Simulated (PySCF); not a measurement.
Compound: C₆H₅NO.
Cartesian coordinates in Å at the GFN2-xTB level; atoms count from 1:
```
atom  x, y, z in Å
C1    -2.0087    2.1478    0.1173
C2    -0.9986    1.4984    0.0829
C3     0.1725    0.7309    0.0359
O4     1.4034    1.3179    0.0545
C5     2.2610    0.2996   -0.0076
N6     1.7070   -0.8663   -0.0641
C7     0.3614   -0.6318   -0.0385
C8    -0.6437   -1.7208   -0.0810
H9    -2.8932    2.7099    0.1491
H10    3.3128    0.5045   -0.0110
H11   -1.5398   -1.3878   -0.5993
H12   -0.2180   -2.5834   -0.5860
H13   -0.9207   -2.0185    0.9301
```

Vertical excitations from PySCF (density fitting, frozen core in the response, grid level 2 and gas phase unless stated; continuum runs use non-equilibrium linear response for the excitations) on a GFN2-xTB geometry. Reference run:

| settings | S1, eV (f) | S2, eV (f) | S3, eV (f) | S4, eV (f) | S5, eV (f) | S6, eV (f) | T1, eV (Tamm–Dancoff) | mean α (au) |
| --- | --- | --- | --- | --- | --- | --- | --- | --- |
| PBE0/def2-SVPD, full TDDFT, 6 singlets | 5.15 (0.322) | 5.37 (0.003) | 5.61 (0.000) | 6.31 (0.001) | 6.37 (0.035) | 6.42 (0.011) | 3.29 | 80.2 |

Problem. What do these settings give: (1) wB97X-D/pcSseg-0, start guess vsap, TDA, 3 singlets; (2) wB97X/6-31G, energy threshold 1e-08 Eh, full TDDFT, 3 singlets?

Solution. 
| settings | S1, eV (f) | S2, eV (f) | S3, eV (f) | S4, eV (f) | S5, eV (f) | S6, eV (f) | T1, eV (Tamm–Dancoff) | mean α (au) |
| --- | --- | --- | --- | --- | --- | --- | --- | --- |
| wB97X-D/pcSseg-0, start guess vsap, TDA, 3 singlets | 5.78 (0.021) | 5.83 (0.332) | 5.92 (0.032) | – | – | – | 3.65 | 61.5 |
| wB97X/6-31G, energy threshold 1e-08 Eh, full TDDFT, 3 singlets | 5.64 (0.302) | 5.91 (0.003) | 6.06 (0.002) | – | – | – | – | 61.8 |

(1) S1 moves by +0.63 eV; functional, basis and response scheme change together, so the shift can't be laid on one. (2) S1 moves by +0.49 eV; functional and basis change together, so the shift can't be laid on one. States are counted by energy in each run and needn't keep their character from row to row.

Problem. Which orbital pairs make up S1 in each run, and how does it sit against the orbital gap?

Solution. 
```tsv
settings	S1 configurations (weight)	S1 (eV)	orbital gap (eV)	S1 − gap (eV)
PBE0/def2-SVPD, full TDDFT, 6 singlets	H→L 0.92	5.15	5.68	-0.53
wB97X-D/pcSseg-0, start guess vsap, TDA, 3 singlets	H−1→L 0.83	5.78	9.42	-3.64
wB97X/6-31G, energy threshold 1e-08 Eh, full TDDFT, 3 singlets	H→L 0.90	5.64	10.20	-4.56
```


Note: wB97X-D ran without an empirical dispersion term, which enters the total energy and its gradient alone.

Time and hardware: 3 timed runs behind this (inputs of 13 atoms) took 15 to 56 s of wall time each, on one thread of Arm Neoverse N1. Among them: TDDFT wB97X/6-31G, 15 s; TDDFT PBE0/def2-SVPD, 56 s. Each time covers all that its run computed. The hosts were shared with other jobs, which can slow a run.
